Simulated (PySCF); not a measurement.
Structure problem from calculated spectra and properties.

Formula: C5H4O3.

* 13C NMR: chemical shifts (computed TMS as zero) by class: 169.9 (1 C), 151.2 (1 C), 83.1 (1 C), 78.3 (1 C), 24.4 (1 C) ppm [GIAO PBE0/pcSseg-1]
* Polarisability: 67.9 au [PBE0/def2-SVPD]
* UV, strongest line: among the 6 lowest singlet transitions: S4 at 6.01 eV (206 nm, f = 0.107) [TDDFT PBE0/def2-SVPD]
* Dipole: 4.62 D [PBE0/def2-SVPD]
* Triplet: lowest triplet excitation (Tamm–Dancoff): 3.94 eV [TDA PBE0/def2-SVPD]
* Rotational structure: rotational constants A, B, C: 4.643, 1.328, 1.040 GHz [GFN2-xTB]

The electronic properties come from PySCF, for the isolated species, density fitting. Levels stand in brackets. NMR shifts are as computed; neighbouring signals can stand in another order in a measured spectrum. Geometry: GFN2-xTB, one conformer, isolated molecule. NMR classes are plain means over equivalent atoms (diastereotopic ones count apart unless rotation or inversion swaps them), as if these changed places fast.

Question: What is the compound? Reason from the data.

Answer: Numbering: `[CH:1]#[C:2][C:3](=[O:4])[O:5][C:6]([CH3:7])=[O:8]`. Its formula, C5H4O3, gives 4 degrees of unsaturation: 0 rings and 4 π bonds in the structure found. 5 carbons fall into 5 classes; from least to most shielded: anhydride carbonyl carbon [C6] (169.9 ppm), anhydride carbonyl carbon [C3] (151.2 ppm), terminal alkyne carbon [C1] (83.1 ppm), alkyne carbon [C2] (78.3 ppm), methyl carbon next to a carbonyl [C7] (24.4 ppm). The optimised geometry has point group Cs and is an asymmetric top. Structure: `C#CC(=O)OC(C)=O`. Computed isomers that give other values at the same levels: `O=C(O)c1ccoc1` (13C chemical shifts (computed TMS as zero) by class: 167.5 (1 C), 155.9 (1 C), 147.5 (1 C), 125.1 (1 C), 119.0 (1 C) ppm); `O=C(O)c1ccco1` (13C chemical shifts (computed TMS as zero) by class: 162.8 (1 C), 151.3 (1 C), 150.0 (1 C), 129.6 (1 C), 119.1 (1 C) ppm); `C=Cc1coc(=O)o1` (13C chemical shifts (computed TMS as zero) by class: 157.0 (1 C), 150.8 (1 C), 134.6 (1 C), 126.7 (1 C), 125.4 (1 C) ppm). The assignments are read from this structure; whether some other isomer fits the data as well wasn't checked.

Shape of the structure used: `[CH:1]#[C:2][C:3](=[O:4])[O:5][C:6]([CH3:7])=[O:8]`: C2–C3–O5–C6 180°, C3–O5–C6–C7 180°.

Wall times with 12 atoms in the input: PBE0/pcSseg-1 NMR shielding (4 runs), 8.3 to 18 s each; TDDFT PBE0/def2-SVPD, 23 s. They ran on one thread of AMD EPYC 7B13 or AMD EPYC 9R45 (where recorded). The times give a sense of scale, and aren't a controlled comparison. Some hosts were shared, so the times are rough.
